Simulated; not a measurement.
Consider the cleavage of the Si–Ge bond: `[SiH3][GeH2][CH2]S` + `O[Si]O` → `O[Si]O[SiH3]` + `S[CH2][GeH3]`.

Isolated molecules relaxed with PBE0-D4/def2-TZVP; ΔE leaves out vibrations. CBS: MP2 limit from def2 TZ/QZ plus the TZ coupled-cluster correction, frozen cores. This one scheme is used for every species. DFT in def2-TZVPP. For Ge outer-core shells are correlated without core-valence functions, which leaves a few kJ/mol of doubt a bond. Scalar relativity is left out up to krypton. One conformer a species, not always the lowest.

`[SiH3][GeH2][CH2]S`:

Cartesian coordinates in Å:
```
Si 0.541 1.824 0.448
Ge -1.026 0.095 -0.024
C -0.110 -1.639 0.153
S 1.424 -1.681 -0.802
H 1.376 1.419 1.610
H -0.179 3.080 0.793
H 1.418 2.085 -0.721
H -1.537 0.197 -1.476
H -2.252 0.144 0.914
H -0.761 -2.474 -0.111
H 0.194 -1.769 1.194
H 0.911 -1.279 -1.977
```

`O[Si]O`:

```xyz
5

O    -0.655    1.185   -0.598
Si    0.666    0.216   -0.702
O     0.324   -0.843    0.532
H    -1.305    0.979    0.083
H     0.969   -1.537    0.684
```

`O[Si]O[SiH3]`:

Cartesian coordinates in Å:
```
O 1.097 0.948 2.376
Si 1.233 -0.321 1.341
O 0.101 0.073 0.198
Si -0.567 -0.467 -1.206
H 0.455 1.636 2.172
H -2.024 -0.659 -1.000
H 0.049 -1.756 -1.616
H -0.343 0.547 -2.265
```

`S[CH2][GeH3]`:

Z-matrix (Å, degrees):
```
C
Ge 1 1.962
S 1 1.808 2 112.6
H 1 1.091 2 111.2 3 -125.2
H 1 1.092 2 108.8 3 116.5
H 2 1.541 1 110.6 3 176.5
H 2 1.539 1 108.3 3 56.9
H 2 1.535 1 109.4 3 -62.4
H 3 1.343 1 97.4 2 -52.6
```

| species | r2SCANh energy (Eh) |
| --- | --- |
| `[SiH3][GeH2][CH2]S` | -2807.53172 |
| `O[Si]O` | -441.17781 |
| `O[Si]O[SiH3]` | -731.88789 |
| `S[CH2][GeH3]` | -2516.84986 |

Q: Work out ΔE.

A: ΔE = (-731.88789) + (-2516.84986) − (-2807.53172) − (-441.17781) = -0.02822 Eh = -74.1 kJ/mol. CCSD(T)/CBS gives -76.6 kJ/mol.

Largest T1 diagnostic among the species: 0.015.

In def2-TZVPP, CCSD(T) changes the Hartree–Fock value by +29.9 kJ/mol (the triples alone add +3.8 kJ/mol) and MP2 changes it by +26.6 kJ/mol. The D4 term adds +4.1 kJ/mol with B3LYP and +2.5 kJ/mol with PBE0; it sums over pairs of atoms, weighted by their polarisabilities, and B3LYP, whose exchange is more repulsive, gets the larger term.

B3LYP here is the variant with VWN-RPA as its local correlation; programs differ in this.

Wall times of runs on species here (5 to 12 atoms): PBE0-D4/def2-TZVPP single point (4 runs), 0.6 to 4.4 s each on 2 to 4 threads; PBE0-D4/def2-TZVP relaxation (4 runs), 5.5 to 56 s each on 2 to 4 threads; CCSD(T)/def2-TZVPP single point (4 runs), 3 s to 3.5 min each on 2 to 4 threads, plus one NVIDIA H100 GPU for one of the runs; PBE0-D4/def2-TZVP vibrational analysis (4 runs), 16 s to 4.1 min each on 2 to 4 threads. They ran on various AMD EPYC and Arm Neoverse processors (where recorded). Some hosts and some GPUs were shared with other jobs. The program was a development build.
